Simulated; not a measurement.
HBiF2O, singlet, geometry from GFN2-xTB (such geometries of metal compounds can be far from the true shape) (core potentials on Bi).

The program was given this input:
Input:
```yaml
crystal:
  periodic: [false, false, false]
  atoms:
    - {symbol: Bi, position_ang: [0.00606319, 0.00644092, 0.29059667]}
    - {symbol: F, position_ang: [1.34554519, -0.96575151, -0.90070807]}
    - {symbol: F, position_ang: [0.11560816, 1.63437827, -0.93267640]}
    - {symbol: O, position_ang: [-1.53369118, -0.73460025, -0.74174735]}
    - {symbol: H, position_ang: [-1.38409530, -0.67543528, -1.68508441]}
basis:
  gaussian:
    orbitals: def2-SVPD
hamiltonian:
  xc: r2scan
```

Q: Estimate the total energy that R2SCAN/def2-SVPD returns for this input.

A: -489.9982 Eh

Q: What is the computed number of basis functions (R2SCAN/def2-SVPD)?

A: 109
